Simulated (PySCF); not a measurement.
Level of theory: PBE-D3(BJ)/def2-TZVP // PBE0-D3(BJ)/def2-TZVP (PySCF).

```python
import json, numpy as np
from pyscf import gto, dft
from fastk import lowrank_exchange
atoms = """
O     -0.911378    -0.558017    -1.131148
C     -0.424901     0.555526    -0.400016
C      0.478668     0.105861     0.724842
O      1.546146    -0.670017     0.242933
H     -1.554370    -1.020750    -0.586720
H      0.145554     1.151891    -1.115544
H     -1.244742     1.173917    -0.012624
H     -0.112868    -0.455446     1.467560
H      0.904480     0.974378     1.235116
H      1.173413    -1.257345    -0.424401
"""
def scf(charge, spin, dm0=None):
    mol = gto.M(atom=atoms, basis='def2-tzvp', ecp={}, charge=charge, spin=spin, verbose=4, max_memory=1540)
    mf = dft.KS(mol, xc='pbe').density_fit(auxbasis="def2-universal-jkfit")
    mf.disp = 'd3bj'
    mf.grids.level = 3
    mf.conv_tol = 1e-8
    mf.max_cycle = 60
    mf.kernel(dm0)
    if not mf.converged:
        mf = mf.newton().run(mf.mo_coeff, mf.mo_occ).undo_soscf()
    return mf
mf = scf(0, 0)
lowrank_exchange(mf)  # same exchange matrices as the stock routine, built faster for response steps
e, occ = np.ravel(mf.mo_energy), np.ravel(mf.mo_occ)
ev = 27.211386245988
occupied, empty = np.sort(e[occ > 0]) * ev, np.sort(e[occ == 0]) * ev
print("highest occupied levels (eV):", np.round(occupied[-6:], 3))
print("lowest empty levels (eV):", np.round(empty[:6], 3))
res = dict(converged=bool(mf.converged), energy=mf.e_tot, dispersion=float(mf.get_dispersion()) if mf.do_disp() else 0.0, nlc=bool(mf.do_nlc()), nao=mf.mol.nao, cycles=mf.cycles,
           occupied=occupied[-8:].tolist(), empty=empty[:8].tolist(), dipole=mf.dip_moment().tolist(), s2=float(mf.spin_square()[0]),
           mulliken=mf.mulliken_pop(verbose=3)[1].tolist(), meta_lowdin=mf.mulliken_meta(verbose=3)[1].tolist())
mf.grids = dft.gen_grid.Grids(mf.mol).set(level=1).build()  # coarser grid for the response steps
res["stable_to_uks"] = bool(mf.stability(internal=False, external=True, return_status=True)[3])
json.dump(res, open("result.json", "w"))
```

Output (fastk is a local helper that only speeds up exchange builds; the second block of atomic charges is the meta-Löwdin one):

```
nuclear repulsion = 133.978318930203
number of shells = 68
number of NR pGTOs = 232
number of NR cGTOs = 160
basis = def2-tzvp
ecp = {}

******** <class 'pyscf.df.df_jk.DFRKS'> ********
method = DFRKS
initial guess = minao
damping factor = 0
level_shift factor = 0
DIIS = <class 'pyscf.scf.diis.CDIIS'>
diis_start_cycle = 1
diis_space = 8
diis_damp = 0
SCF conv_tol = 1e-08
SCF conv_tol_grad = None
SCF max_cycles = 60
direct_scf = False
XC library pyscf.dft.libxc version 7.1.2
    S. Lehtola, C. Steigemann, M. J. T. Oliveira, and M. A. L. Marques,  SoftwareX 7, 1–5 (2018)
XC functionals = pbe
    J. P. Perdew, K. Burke, and M. Ernzerhof,  Phys. Rev. Lett. 77, 3865 (1996)
    J. P. Perdew, K. Burke, and M. Ernzerhof,  Phys. Rev. Lett. 78, 1396 (1997)
    J. P. Perdew, K. Burke, and M. Ernzerhof,  Phys. Rev. Lett. 77, 3865 (1996)
    J. P. Perdew, K. Burke, and M. Ernzerhof,  Phys. Rev. Lett. 78, 1396 (1997)
radial grids:
    Treutler-Ahlrichs [JCP 102, 346 (1995); DOI:10.1063/1.469408] (M4) radial grids

becke partition: Becke, JCP 88, 2547 (1988); DOI:10.1063/1.454033
grids dens level: 3
symmetrized grids: False
small_rho_cutoff = 0
Initial guess from minao.
tot grids = 115248
Calc dispersion correction with DFTD3.
Parameters: xc=pbe, version=d3bj, atm=False
init E= -230.338871302442
  HOMO = -0.338708263013146  LUMO = -0.0299267462105028  gap/eV = 8.40237
cycle= 1 E= -229.915555260644  delta_E= 0.423  |g|= 0.972  |ddm|= 2.16
  HOMO = -0.0608235740851555  LUMO = 0.0255576947353937  gap/eV = 2.35055
cycle= 2 E= -229.312945364908  delta_E= 0.603  |g|= 2.01  |ddm|= 4.18
  HOMO = -0.228598803757524  LUMO = -0.0057022548968213  gap/eV = 6.06532
cycle= 3 E= -230.081365098794  delta_E= -0.768  |g|= 0.154  |ddm|= 3.69
  HOMO = -0.226611612456338  LUMO = -0.00658169922862939  gap/eV = 5.98732
cycle= 4 E= -230.085170127878  delta_E= -0.00381  |g|= 0.0858  |ddm|= 0.178
  HOMO = -0.2217333453147  LUMO = -0.00387471653071358  gap/eV = 5.92824
cycle= 5 E= -230.086808404367  delta_E= -0.00164  |g|= 0.022  |ddm|= 0.0792
  HOMO = -0.222203759424531  LUMO = -0.00472046702697426  gap/eV = 5.91802
cycle= 6 E= -230.086906928933  delta_E= -9.85e-05  |g|= 0.00592  |ddm|= 0.0258
  HOMO = -0.222682553193536  LUMO = -0.00463936050950409  gap/eV = 5.93326
cycle= 7 E= -230.086912564613  delta_E= -5.64e-06  |g|= 0.00217  |ddm|= 0.00621
  HOMO = -0.22258636753293  LUMO = -0.00464831425120948  gap/eV = 5.93040
cycle= 8 E= -230.086913373505  delta_E= -8.09e-07  |g|= 0.000318  |ddm|= 0.00187
  HOMO = -0.222632023520525  LUMO = -0.00465918385188857  gap/eV = 5.93134
cycle= 9 E= -230.086913396912  delta_E= -2.34e-08  |g|= 3.64e-05  |ddm|= 0.0005
  HOMO = -0.222630498672704  LUMO = -0.00465929213104488  gap/eV = 5.93130
cycle= 10 E= -230.086913397161  delta_E= -2.49e-10  |g|= 1.69e-05  |ddm|= 5.65e-05
  HOMO = -0.222631262966651  LUMO = -0.00465962116202334  gap/eV = 5.93131
Extra cycle  E= -230.086913397097  delta_E= 6.39e-11  |g|= 2.39e-05  |ddm|= 3.19e-05
converged SCF energy = -230.086913397097
highest occupied levels (eV): [-10.805  -9.76   -8.254  -8.013  -6.862  -6.058]
lowest empty levels (eV): [-0.127  1.065  1.452  1.744  2.277  2.549]
Calc dispersion correction with DFTD3.
Parameters: xc=pbe, version=d3bj, atm=False
Dipole moment(X, Y, Z, Debye): -2.05618,  0.24206,  0.77666
 ** Mulliken atomic charges  **
charge of    0O =     -0.42483
charge of    1C =     -0.07987
charge of    2C =     -0.04157
charge of    3O =     -0.40999
charge of    4H =      0.29565
charge of    5H =      0.10817
charge of    6H =      0.09090
charge of    7H =      0.07217
charge of    8H =      0.09432
charge of    9H =      0.29505
 ** Mulliken atomic charges  **
charge of    0O =     -0.52589
charge of    1C =     -0.02706
charge of    2C =     -0.01825
charge of    3O =     -0.52529
charge of    4H =      0.33377
charge of    5H =      0.12516
charge of    6H =      0.09916
charge of    7H =      0.08373
charge of    8H =      0.12152
charge of    9H =      0.33317
tot grids = 35552
rhf_real2complex: lowest eigs of H = [0.67428315 0.68012753 0.6816318 ]
<class 'pyscf.df.df_jk.DFRKS'> wavefunction is stable in the real -> complex stability analysis
rhf_external: lowest eigs of H = [0.20855171 0.23286124 0.24766554]
<class 'pyscf.df.df_jk.DFRKS'> wavefunction is stable in the RHF/RKS -> UHF/UKS stability analysis
```

Cost: very roughly 50 core-seconds.
